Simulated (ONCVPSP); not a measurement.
## PBE ONCV dataset for Ho, scalar-relativistic all-electron reference.

| Item | Value |
| --- | --- |
| Element | Ho (Z = 67) |
| Generator | ONCVPSP 4.0.1 |
| Type | optimised norm-conserving Vanderbilt (ONCV) |
| Functional | PBE |
| Relativity | scalar-relativistic |
| Frozen core | [Xe] 4f10 |
| Valence charge | 3 |
| Reference configuration | 5d1 6s2 |
| Partial waves | 6s: rc 3.20 bohr, ncon 3, nbas 7, qcut 2.5 1/bohr, 2 projectors, debl 0.9 Ha; p scattering state at 0.32 Ha: rc 2.70 bohr, ncon 4, nbas 8, qcut 3.5 1/bohr, 2 projectors, debl 1.2 Ha; 5d: rc 3.25 bohr, ncon 4, nbas 8, qcut 4.7 1/bohr, 2 projectors, debl 0.3 Ha |
| Local potential | polynomial inside 2.40 bohr (lpopt 5, dvloc0 6 Ha) |
| Core correction | polynomial model core, fcfact 0.7 |

All-electron outer shells of the reference configuration (PBE, scalar-relativistic, ld1.x):

| shell | level (eV) | outermost node (bohr) | outermost maximum (bohr) |
| --- | --- | --- | --- |
| 4f | -9.36 | – | 0.52 |
| 6s | -4.34 | 1.52 | 3.26 |
| 5d | -2.20 | 0.74 | 1.91 |

Is a potential produced?

No. ONCVPSP 4.0.1 stopped with "ERROR pspot: first pseudo wave function has node, program will stop": the optimised pseudo-wave of the first projector has a node, so the radial equation cannot be inverted for a potential. It happened in the s channel.

Cost: the ONCVPSP run behind this lasted 0.43 s of wall time on one thread (processor not recorded).
